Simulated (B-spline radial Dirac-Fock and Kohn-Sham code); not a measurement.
Elastic scattering of 100 eV electrons by the Rn atom

The computed values come from a B-spline atomic structure program: relativistic (Dirac) partial waves in the static field of the Dirac-Fock atom with Furness-McCarthy exchange, without polarisation or absorption potentials. Below a few hundred eV the neglected polarisation potential matters, most of all at small angles.

Input of the calculation (task.json; shells as n, l, electrons):

```json
{"items": [{
  "Z": 86,
  "q": 0,
  "cfg": [[1, 0, 2], [2, 0, 2], [2, 1, 6], [3, 0, 2], [3, 1, 6], [3, 2, 10], [4, 0, 2], [4, 1, 6], [4, 2, 10], [4, 3, 14], [5, 0, 2], [5, 1, 6], [5, 2, 10], [6, 0, 2], [6, 1, 6]],
  "A": 222,
  "rrms": 5.6915,
  "do": "elastic",
  "energies": [[100, 0]],
  "theta": [0, 1, 2, 3, 5, 7, 10, 15, 20, 25, 30, 40, 50, 60, 70, 80, 90, 100, 110, 120, 130, 140, 150, 160, 170, 180]
}]}
```

Run with: `python xray2_run.py task.json out`

```
θ (°)  dσ/dΩ (a₀²/sr)  Sherman function
    0            42.4             0.000
    1            42.2            -0.001
    2            41.6            -0.003
    3            40.6            -0.004
    5            37.7            -0.007
    7            33.7            -0.011
   10            26.8            -0.016
   15            16.1            -0.027
   20            9.22            -0.029
   25            6.26            -0.004
   30            5.34             0.043
   40            4.14             0.127
   50            2.12             0.208
   60           0.866             0.137
   70           0.952            -0.198
   80            1.52            -0.215
   90            1.64            -0.171
  100            1.22            -0.108
  110           0.773             0.025
  120           0.590             0.164
  130           0.429             0.197
  140           0.171             0.102
  150           0.286            -0.176
  160            1.24            -0.063
  170            2.61            -0.021
  180            3.27             0.000
```

**Question.** What integrated cross sections go with this distribution?

**Answer.** The total elastic cross section is 26.5 a₀², the first transport cross section 12.8 a₀² and the second, weighted with (3/2) sin²θ, 16.8 a₀². The mean deflection is ⟨1 − cos θ⟩ = 0.482, and 20 % of the collisions scatter beyond 90°.

On this grid of angles the cross section has minima near 60°, 140°, from interference among the few low partial waves with large phase shifts.

Phase shifts modulo π (rad) for κ = −1 to −5: -1.130, -0.514, -0.244, -0.758, 1.174.
